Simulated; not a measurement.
One change: `FC1=CB1[SiH3]` becomes `FC1=CB1`.

PBE0-D4/def2-TZVP geometries, multiplicity 1.

```tsv
property	`FC1=CB1[SiH3]`
HOMO–LUMO gap (ωB97M-V/def2-TZVPP) / eV	11.71
LUMO energy (ωB97M-V/def2-TZVPP) / eV	1.13
HOMO energy (PBE0/def2-TZVPP) / eV	-8.37
HOMO–LUMO gap (PBE0/def2-TZVPP) / eV	7.53
HOMO–LUMO gap (B3LYP/def2-TZVPP) / eV	7.14
HOMO energy (ωB97M-V/def2-TZVPP) / eV	-10.58
```

**Question.** Give the same properties after the change, and the shifts. (Estimate.)

**Answer.** Computed: 
```csv
property,`FC1=CB1`,shift
HOMO–LUMO gap (ωB97M-V/def2-TZVPP) / eV,12.68,0.97
LUMO energy (ωB97M-V/def2-TZVPP) / eV,1.75,0.62
HOMO energy (PBE0/def2-TZVPP) / eV,-8.62,-0.25
HOMO–LUMO gap (PBE0/def2-TZVPP) / eV,8.37,0.84
HOMO–LUMO gap (B3LYP/def2-TZVPP) / eV,7.91,0.77
HOMO energy (ωB97M-V/def2-TZVPP) / eV,-10.93,-0.35
```

With PBE0 the HOMO falls by 0.25 eV and the LUMO rises by 0.58 eV, so the gap widens by about 0.83 eV. PBE moves the HOMO by -0.18 eV and ωB97M-V by -0.35 eV.

B3LYP here is the variant with VWN-RPA as its local correlation; programs differ in this.

Positive LUMOs are unbound, so they and the gaps depend on the basis.

Wall times of runs on species here (6 to 9 atoms): PBE0-D4/def2-TZVPP single point (2 runs), 0.7 to 3.8 s each; PBE0-D4/def2-TZVP vibrational analysis (2 runs), 20 s to 2.9 min each. They ran on 2 threads of AMD EPYC 9R45 or Arm Neoverse V1. The hosts were shared, so the times are rough. The program was a development build.
